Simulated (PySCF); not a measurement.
Dipole moment (D) of eight silicon and germanium compounds: PBE beside M06-2X, computed with PySCF for isolated molecules in the bases named; differences from unrounded values. The eight are the first of their class met in an unordered collection, after screening for sound electronic states; none was chosen by its value, except that the dipole had to exceed 0.05 D. Each molecule has one DFT geometry for both levels.

| molecule | basis | M06-2X | PBE | difference |
|---|---|---|---|---|
| Si(F)2(Me)(NCO) (C2H3F2NOSi), SMILES C[Si](F)(F)N=C=O | def2-TZVP | 2.65 | 2.51 | -0.13 |
| C₂H₄ClNOSi, SMILES N1C[Si@](Cl)(C=1)O | def2-TZVP | 1.82 | 1.59 | -0.23 |
| Si(F)2(OH)(OMe) (CH₄F₂O₂Si), SMILES CO[Si](O)(F)F | def2-TZVP | 2.33 | 2.19 | -0.14 |
| C₃H₈ClFSi, SMILES C([Si@@H](Cl)F)CC | def2-TZVP | 2.41 | 2.28 | -0.13 |
| 1,2,2-trisilylethylsilane (C₂H₁₄Si₄), SMILES C(C([SiH3])[SiH3])([SiH3])[SiH3] | def2-TZVP | 0.67 | 0.74 | 0.07 |
| C3H10FNSi, SMILES CC(C)(F)[SiH2]N | def2-TZVP | 1.72 | 1.61 | -0.11 |
| Si(F)(Cl)(Br)(OH) (BrClFHOSi), SMILES O[Si](F)(Cl)Br | def2-TZVP | 1.78 | 1.70 | -0.09 |
| C2H4ClFOSi, SMILES O=CC[Si@@H](F)Cl | def2-TZVP | 1.37 | 1.36 | -0.01 |

PBE lies below M06-2X in 7 and above it in 1 of the eight; the mean signed difference is -0.10 and the largest -0.23 D.
